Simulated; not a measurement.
One start relaxed at several levels (unnamed code in def2-TZVP with def2 ECPs; the program runs unrestricted): [SbCl2]+, multiplicity 3.

```xyz
3

Sb     0.6326    -0.0341     0.7608
Cl     1.0167     0.2983    -1.4743
Cl    -1.6493    -0.2642     0.7135
```
Charge +1, spin multiplicity 3.

Bonds are judged by distance (1.2 times the sum of covalent radii, 1.32 for bridging hydrogen, 1.5 where pieces are held stiffly; atoms across a flat four-ring of two O, N, S or halogen bridges, and doubly bridged s-block atoms, are not joined).

The multiplicity alone is fixed; the levels may sit in different spatial states.

```csv
level,first stationary point,lowering from it (kcal/mol),final structure,point group,Cl–Sb bonds (Å),lowest mode (cm⁻¹),"rough cost (core-s, shared machine)"
PBE,minimum,0.0,"same bonds, bent, 115°",C2v,2.327,85,80
r2SCAN,minimum,0.0,"same bonds, bent, 116°",C2v,2.295,92,100
B3LYP (VWN5),minimum,0.0,"same bonds, bent, 116°",C2v,2.326,87,90
PBE0,minimum,0.0,"same bonds, bent, 117°",C2v,2.283,92,50
```

Spin–orbit coupling is left out, which matters for heavy atoms.
PBE: At this level the state lies 58.9 kcal/mol above the end found at multiplicity 1.
PBE: At the end point <S²> = 2.00.
r2SCAN: At this level the state lies 57.3 kcal/mol above the end found at multiplicity 1.
r2SCAN, B3LYP (VWN5), PBE0: At the end point <S²> = 2.01.
B3LYP (VWN5): At this level the state lies 59.1 kcal/mol above the end found at multiplicity 1.
PBE0: At this level the state lies 58.4 kcal/mol above the end found at multiplicity 1.
